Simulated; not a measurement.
Results of a calculation; reference values are marked as such.
Effect of the nuclear size on the seaborgium ion Sg3+, [Rn] 5f14 6d3. Code: a radial shooting solver on a logarithmic mesh with Libxc functionals. Model: Dirac Kohn-Sham, relativistic LDA (MacDonald-Vosko exchange, VWN5 correlation), spin-unpolarised, spherical densities, finite nucleus; open shells fill j = l - 1/2 first; Fermi nuclear charge, rms radius 5.97 fm. The rms radius is varied about that value; shifts are against it.

rms radius (fm)  total energy shift (eV)  density at nucleus (e/bohr^3)  1s1/2 shift (meV)  2s1/2 shift (meV)  6s1/2 shift (meV)  6p1/2 shift (meV)  6d3/2 shift (meV)  7s1/2 (empty) shift (meV)  7p1/2 (empty) shift (meV)
5.1671                              -360                      2.254e+07            -131000             -25900               -111              -12.2               1.32                      -18.1                      -2.21
5.5251                              -200                      2.136e+07             -72900             -14400              -61.9              -6.78              0.735                      -10.0                      -1.23
5.9666                                 0                      2.009e+07              0.000              0.000              0.000              0.000              0.000                      0.000                      0.000
6.1635                              90.2                      1.957e+07              32900               6500               27.9               3.07             -0.332                       4.53                      0.555
7.2017                               575                      1.727e+07             210000              41400                178               19.7              -2.12                       28.8                       3.55

Slopes of the eigenvalues against <r^2> in GHz/fm^2, as finite differences over the two radii next to the reference (eigenvalue slopes, not the field-shift constants of lines): 1s1/2 3430000, 2s1/2 678000, 6s1/2 2910, 6p1/2 319, 6d3/2 -34.6, 7s1/2 (empty) 472, 7p1/2 (empty) 57.8.

Time and hardware: 5 timed runs behind this took 0.28 s of wall time each, on one thread (processor not recorded).
